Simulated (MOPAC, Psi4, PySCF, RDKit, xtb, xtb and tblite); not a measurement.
Two geometries of SMILES s1c(ccc1)CCC(C)(C)C, relaxed at GFN2-xTB with one dihedral held; other torsions can differ between them too.

Structure A

```
27

C     -2.0836     0.7848     1.5242
C     -1.8459     0.1629     0.1464
C     -2.5649     1.0114    -0.9107
C     -2.4405    -1.2462     0.1143
C     -0.3470     0.1693    -0.2110
C      0.6421    -0.3740     0.8315
C      0.4316    -1.7946     1.2204
C      0.1678    -2.3106     2.4503
C      0.0545    -3.7210     2.4546
C      0.2434    -4.2608     1.2267
S      0.5682    -3.0599     0.0381
H     -3.1503     0.9035     1.7012
H     -1.6157     1.7650     1.5899
H     -1.6813     0.1512     2.3100
H     -3.6368     1.0218    -0.7266
H     -2.2068     2.0386    -0.8918
H     -2.3937     0.6068    -1.9058
H     -2.0507    -1.8584     0.9216
H     -2.2184    -1.7366    -0.8309
H     -3.5217    -1.1938     0.2260
H     -0.0527     1.2007    -0.4194
H     -0.2155    -0.4019    -1.1341
H      1.6459    -0.2704     0.4072
H      0.6025     0.2388     1.7345
H      0.0531    -1.7057     3.3330
H     -0.1586    -4.2996     3.3359
H      0.2136    -5.2918     0.9354
```

Structure B

```
27

C     -2.5124     1.1002     1.0607
C     -1.9099     0.1061     0.0666
C     -2.4526     0.4412    -1.3314
C     -2.3500    -1.3155     0.4183
C     -0.3771     0.2449    -0.0260
C      0.5682    -0.1000     1.1630
C      0.0081    -0.5859     2.4564
C     -0.3904     0.1399     3.5365
C     -0.7824    -0.6560     4.6374
C     -0.6520    -1.9827     4.3925
S     -0.0452    -2.2867     2.8123
H     -3.5987     1.0674     1.0062
H     -2.1902     2.1139     0.8315
H     -2.2185     0.8639     2.0777
H     -3.5398     0.4093    -1.3328
H     -2.1422     1.4374    -1.6397
H     -2.0909    -0.2733    -2.0677
H     -2.2061    -1.5248     1.4726
H     -1.7913    -2.0475    -0.1603
H     -3.4083    -1.4407     0.1976
H     -0.1763     1.2807    -0.3075
H     -0.0636    -0.3739    -0.8698
H      1.2739    -0.8566     0.8145
H      1.1482     0.7979     1.3934
H     -0.3963     1.2160     3.5542
H     -1.1390    -0.2525     5.5684
H     -0.8703    -2.8088     5.0394
```

**Question.** Which is lower in energy at the level PBE0-D3(BJ)/def2-SVP // GFN2-xTB in Psi4, and by how much?

**Answer.** A is lower, by 7.85 kcal/mol (dihedral C2–C5–C6–C7: 60° in A, 0° in B).

E(B) − E(A) in kcal/mol at the other levels, on the same two geometries: GFN2-xTB (xtb and tblite) 6.76; MMFF94 // GFN2-xTB (RDKit) 10.56; PBE0/def2-SVP // GFN2-xTB (Psi4) 7.77; PBE/def2-SVP // GFN2-xTB (Psi4) 7.26; PBE-D3(BJ)/def2-SVP // GFN2-xTB (Psi4) 7.38; UFF // GFN2-xTB (RDKit) 12.38; PM7, restricted, heats of formation // GFN2-xTB (MOPAC) 6.40; PM6, restricted, heats of formation // GFN2-xTB (MOPAC) 5.41; GFN1-xTB // GFN2-xTB (xtb) 5.22; restricted B3LYP/6-31G*, spherical d, density fitting // GFN2-xTB (PySCF) 7.79; restricted MP2 (frozen core)/3-21G // GFN2-xTB (PySCF) 8.59; restricted B3LYP/3-21G, density fitting // GFN2-xTB (PySCF) 7.78.
